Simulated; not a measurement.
PBE against B3LYP (VWN5)-D3(BJ) for [BeH2]+, multiplicity 2. Each level is taken at its own relaxed geometries (where no basis is named, def2-TZVP; DFT functionals carry a dispersion term only where D3 is named; B3LYP without a tag has the VWN-RPA local term).

The structure compared is the lowest at B3LYP (VWN5)-D3(BJ) among those that both levels reach and that pass the checks made (modes over 15 cm⁻¹, clear bonding, no singlet with degenerate open orbitals and, where defined, T1 under 0.022 for singlets or 0.03 for open shells and <S²> within 0.1 of the pure value). Its geometry at B3LYP (VWN5)-D3(BJ):

```xyz
3

Be    -0.2106     0.4560     0.4150
H      0.4510    -0.7901     0.5856
H     -0.2404     0.3341    -1.0006
```
Charge +1, spin multiplicity 2.

```csv
quantity,B3LYP/6-31G*,PBE,B3LYP (VWN5)-D3(BJ),PBE − B3LYP (VWN5)-D3(BJ)
mean Be–H bond (Å),1.417,1.427,1.421,+0.006
highest mode (cm⁻¹),1829,1767,1780,-13
harmonic zero-point energy (kcal/mol),5.32,5.13,5.10,+0.02
```

The ab initio and DFT runs are unrestricted. Only some starts were tried; other isomers or loose complexes may lie lower. Modes are matched by rank, not by symmetry. CCSD(T) was run as well, but none of its ends passes the checks.

B3LYP (VWN5)-D3(BJ) is itself an approximate functional, so these are differences between two approximations. Differences are taken before rounding.
Like structures have the same bonds, angles within 12° and torsions within 30°; open shells and d-metal species must also agree within 0.045 Å and 12 % in the top mode, and such a diatomic may not be both longer by over 0.015 Å and stiffer by over 3 % at one level, to screen out the grossest mismatches of electronic state.
Bonds are judged by distance (1.2 times the sum of covalent radii, 1.32 for bridging hydrogen, 1.5 where pieces are held stiffly; atoms across a flat four-ring of two O, N, S or halogen bridges, and doubly bridged s-block atoms, are not joined).
